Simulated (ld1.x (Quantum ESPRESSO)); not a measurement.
**Logarithmic derivatives: Ac, TM**

ld1.x (Quantum ESPRESSO) 7.5 input, shortened:

```
&input
   title='Ac', zed=89., rel=1, dft='PBE', iswitch=3,
   config='[Rn] 5f-2 6d1 7s2 7p0'
 /
 &inputp
   pseudotype=2, tm=.true., lloc=1,
   nlcc=.true., rcore=1.60
 /
4
6S  1  0   2.00   0.00  1.55  1.55  0.0
6D  3  2   1.00   0.00  4.20  4.20  0.0
5F  4  3  -2.00   0.35  3.50  3.50  0.0
6P  2  1   6.00   0.00  1.85  1.85  0.0
 &test
   configts(1)='6s2 6p6 6d1 7s2 7p0'
 /
```

Occupied shells without a wave of their own: 7s. They enter only through the test configuration that unscreens the potential, and ld1.x also counts them in the model core charge.

The phase is arctan(r·u′/u) with u = r·R(r), unwrapped; energies in Ry, scanned from -5 to 5 Ry. A pole is an energy at which the radial function vanishes at the test radius. The pseudo phase is shifted by a multiple of π to meet the all-electron one at the reference energy, and phase errors are pseudo minus all-electron; the curves can meet again beyond the range given. Levels narrower than the energy grid can be missing from the lists of poles.

For each channel, where are the poles, and over which energies does the pseudopotential scatter like the atom?

| channel | radius (bohr) | reference energy (Ry) | poles, all-electron | poles, pseudo | unbroken range about the reference energy with phases within 0.05 rad | phase error 1 Ry above the reference energy (rad) |
| --- | --- | --- | --- | --- | --- | --- |
| s | 4.56 | -2.98 | 0.27, 3.29 | 0.25, 3.08 | below -0.4 | -0.000 |
| p | 4.56 | -1.48 | -1.46, 1.02, 4.33 | -1.46, 1.00, 4.14 | below 2.1 | -0.001 |
| d | 4.56 | -0.17 | 0.06, 2.31 | 0.06, 2.23 | below 0.9 | -0.031 |
| f | 4.56 | 0.35 | 0.05, 1.65, 4.37 | -0.12, 1.09, 3.43 | 0.1 to 0.5 | -0.278 |

Note: ghost state, extra bound levels that the all-electron valence spectrum of the same l lacks: f at -2.34 eV. A true bound ghost makes a file unfit for plane-wave use. ld1.x takes every shell without a wave as core, so the model core holds the 7s electrons as well and exchange and correlation see them twice. This cancels in the reference configuration, but the file is broken for other ones, and its errors say nothing about a proper core correction.

Phases in the p channel:

```csv
E (Ry),all-electron,pseudo
-5.00,1.469,1.469
-4.74,1.466,1.466
-4.48,1.463,1.463
-4.22,1.459,1.459
-3.96,1.455,1.455
-3.70,1.451,1.451
-3.44,1.446,1.446
-3.18,1.440,1.440
-2.92,1.433,1.433
-2.66,1.425,1.425
-2.40,1.416,1.416
-2.14,1.403,1.403
-1.88,1.386,1.386
-1.62,1.342,1.342
-1.36,-1.737,-1.737
-1.10,-1.793,-1.793
-0.84,-1.842,-1.842
-0.58,-1.920,-1.920
-0.32,-2.087,-2.089
-0.06,-2.669,-2.684
0.20,-4.039,-4.057
0.46,-4.480,-4.488
0.72,-4.626,-4.631
0.98,-4.703,-4.708
1.24,-4.759,-4.765
1.50,-4.812,-4.821
1.76,-4.877,-4.893
2.02,-4.985,-5.025
2.28,-5.270,-5.446
2.54,-6.550,-6.991
2.80,-7.444,-7.539
3.06,-7.646,-7.685
3.32,-7.729,-7.753
3.58,-7.777,-7.795
3.84,-7.810,-7.826
4.10,-7.835,-7.850
4.36,-7.856,-7.873
4.62,-7.877,-7.896
4.88,-7.897,-7.921
```

Cost: the run behind this took 3 s on one thread (processor not recorded).
